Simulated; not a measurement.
Ac V, 85 electrons, occupied as [Hg] 6p5.

All-electron calculation, scalar-relativistic Kohn-Sham, exchange-only r2SCAN, spin-unpolarised, spherical densities, finite nucleus; meta-GGA in the generalised Kohn-Sham scheme; Fermi nuclear charge, rms radius 5.6697 fm. Program: a radial shooting solver on a logarithmic mesh with Libxc functionals.

Energy parts (hartree):
| part | energy |
|---|---|
| total | -25686.1771 |
| kinetic | 29793.3848 |
| electron-nucleus | -64561.2910 |
| Hartree | 9520.4256 |
| exchange | -438.6965 |

Orbitals (lengths in bohr, moments of r in powers of bohr; <r^-3> diverges for s and p1/2; r(90%) holds 90 % of the orbital's charge):
orbital  occ.  eigenvalue (hartree)  <r^-3>       <r^4>      <r>  r(90%)
1s          2             -3937.684       -   2.336e-07  0.01433  0.0265
2s          2             -729.3038       -  0.00003249  0.06020  0.0939
2p          6             -612.8439   41320  0.00002868  0.05562  0.0909
3s          2             -183.3475       -    0.001147   0.1552   0.228
3p          6             -150.5994    9918    0.001339   0.1587   0.237
3d         10             -120.5882    1131    0.001034   0.1443   0.223
4s          2             -46.82849       -     0.02366   0.3376   0.483
4p          6             -36.06919    2556     0.03238   0.3620   0.523
4d         10             -24.65920   263.9     0.04152   0.3771   0.558
4f         14             -12.40429   57.59     0.05200   0.3788   0.590
5s          2             -11.05917       -      0.4628   0.7165    1.01
5p          6              -7.81800   565.9      0.7596   0.8050    1.15
5d         10              -4.23613   46.77       1.669   0.9579    1.40
5f          0              -1.11590   4.120       16.25    1.569    2.48
6s          2              -2.71097       -       11.08    1.585    2.24
6p          5              -1.90303   99.28       21.87    1.876    2.66
6d          0              -1.03733   6.775       74.10    2.500    3.63
7s          0              -0.93375       -       214.1    3.326    4.72

The highest occupied level is 6p at -51.784 eV. For comparison, the ionisation energy in NIST's Atomic Spectra Database is 55 eV (theoretical). In exact Kohn-Sham theory the highest level is minus the ionisation energy, but local and semilocal functionals leave it too shallow, through self-interaction and a potential that decays too fast; potentials with the right tail come closer. Summed over all electrons, <r^2> = 46.81 bohr^2, which gives a Langevin (diamagnetic) susceptibility term of -37.1 x 10^-6 cm^3/mol.

Run on one thread of a shared host, so times are rough (Arm Neoverse V2): 0.14 s of CPU time, 0.14 s wall, 12 iterations on 2266 mesh points.

Beside tabulated values, note that spin-unpolarised runs miss the spin-polarisation part of the exchange energy of open shells, and scalar-relativistic runs lack spin-orbit coupling.
